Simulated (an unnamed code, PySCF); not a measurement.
This singlet lies 1.69 eV below the relaxed triplet at the level frozen-core CCSD(T)/cc-pVDZ // PBE0-D3(BJ)/def2-TZVP (unnamed code).

Cartesian coordinates (Å):
```xyz
7

N      1.3435    -0.1007     0.2053
Ge     0.5292     1.0021    -0.9574
C     -1.3253     0.2741    -0.2667
O     -1.4019    -0.5742     0.5851
H      0.7900    -0.7023     0.8056
H      2.3387    -0.1893     0.3243
H     -2.2742     0.6811    -0.6960
```
Charge 0, spin multiplicity 1.

**Question.** Estimate the LUMO, total energy and dipole moment that PBE0-D3(BJ)/def2-TZVP (PySCF) returns for this input.

**Answer.** 
The LUMO is -2.45 eV and the total energy is -2246.4890 Ha. The dipole moment is 1.32 D.
